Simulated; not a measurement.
The numbers below are computed, except where a source is named.
Pm2+, 59 electrons, occupied as [Xe] 4f5. Code: a radial shooting solver on a logarithmic mesh with Libxc functionals. Model: Dirac Kohn-Sham, PBE, spin-unpolarised, spherical densities, point nucleus; open shells are shared between the two j in proportion to 2j + 1.

Unscreened Slater integrals over Kohn-Sham orbitals (eV). Large and small components are both included.

F0(4f7/2,4f7/2): 24.705
F2(4f7/2,4f7/2): 11.259
F4(4f7/2,4f7/2): 6.9736
F6(4f7/2,4f7/2): 4.9919
F0(4f7/2,4f5/2): 24.883
F2(4f7/2,4f5/2): 11.352
F4(4f7/2,4f5/2): 7.0330
G2(4f7/2,4f5/2): 11.333
G4(4f7/2,4f5/2): 7.0217
G6(4f7/2,4f5/2): 5.0271
F0(4f7/2,5p3/2): 16.808
F2(4f7/2,5p3/2): 6.1279
G2(4f7/2,5p3/2): 3.6276
G4(4f7/2,5p3/2): 2.7052
F0(4f7/2,5p1/2): 17.518
G4(4f7/2,5p1/2): 3.0061
F0(4f5/2,4f5/2): 25.064
F2(4f5/2,4f5/2): 11.447
F4(4f5/2,4f5/2): 7.0942
F0(4f5/2,5p3/2): 16.866
F2(4f5/2,5p3/2): 6.0981
G2(4f5/2,5p3/2): 3.5645
G4(4f5/2,5p3/2): 2.6660
F0(4f5/2,5p1/2): 17.583
G2(4f5/2,5p1/2): 4.0005
F0(5p3/2,5p3/2): 14.354
F2(5p3/2,5p3/2): 7.7334
F0(5p3/2,5p1/2): 14.725
G2(5p3/2,5p1/2): 7.8689
F0(5p1/2,5p1/2): 15.138

Cost: the calculation behind this took 0.15 s (wall time) on one thread (processor not recorded).
